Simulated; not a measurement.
Cd I, 48 electrons, occupied as [Kr] 4d10 5s2. Calculated with a radial shooting solver on a logarithmic mesh with Libxc functionals: scalar-relativistic Kohn-Sham, TASK exchange with Perdew-Wang LDA correlation, spin-polarised, spherical densities, finite nucleus; meta-GGA in the generalised Kohn-Sham scheme; Fermi nuclear charge, rms radius 4.6087 fm.

X-ray form factor f0, the Fourier transform of the density (f0(0) = 48):

sin(theta)/lambda (1/angstrom),f0 (electrons)
0.05,47.127
0.1,44.880
0.15,41.970
0.2,38.918
0.25,35.965
0.3,33.211
0.4,28.465
0.5,24.800
0.6,22.076
0.8,18.394
1,15.678
1.25,12.660
1.5,10.091
2,6.860

Timing: the calculation behind this took 0.24 s on one thread (processor not recorded).
